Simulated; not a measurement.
Q: Calculated with a radial shooting solver on a logarithmic mesh with Libxc functionals: scalar-relativistic Kohn-Sham, exchange-only LDA, spin-polarised, spherical densities, finite nucleus; open shells are filled with parallel spins first (spin-orbit coupling, left out, can overturn this in heavy ions); Fermi nuclear charge, rms radius of each element as measured or else 0.836 A^(1/3) + 0.57 fm. Response by self-consistent Sternheimer equations with the Hartree and adiabatic exchange-only LDA kernel, the relativistic mass of each level held fixed and spin-orbit coupling left out. For heavy and open-shell atoms this level of theory can miss by tens of per cent. Rank Sm+, Ni, Cl, At+, Am+, Ni3+ (NIST ground configurations) by static dipole polarisability, largest first.

A: Sm+ 80.92, Am+ 60.78, Ni 47.86, At+ 25.55, Cl 17.05, Ni3+ 1.849 bohr^3.

Run times: 6 timed runs behind this needed 0.62 to 6.2 s of wall time each (median 1.4 s), on one thread (processor not recorded).
